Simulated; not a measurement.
Question: Coulomb parameter of the 3d shell of neutral iron in the model configuration [Ar] 3d4.5 4s2 4p1.5, as a second difference U = [E(n + 0.5) + E(n - 0.5) - 2 E(n)] / (0.5)^2 with all orbitals relaxed. "Bare": the charge of the atom changes with n. "Screened": the 4p shell takes up the change at fixed total charge, which measures U(3d,3d) + U(4p,4p) - 2 U(3d,4p). Method: scalar-relativistic Kohn-Sham, BLYP, spin-unpolarised, spherical densities, finite nucleus; Fermi nuclear charge, rms radius 3.7377 fm; computed with a radial shooting solver on a logarithmic mesh with Libxc functionals. Estimate both.

Answer: U(bare) = 13.936 eV, U(screened by 4p) = 6.200 eV, against the Slater integral F0(3d,3d) = 25.276 eV with frozen orbitals. The step up makes a negative ion, whose loosely bound charge lowers the bare value.

Timing: 5 timed runs behind this took 0.14 to 0.15 s of wall time each (median 0.14 s), on one thread (processor not recorded).
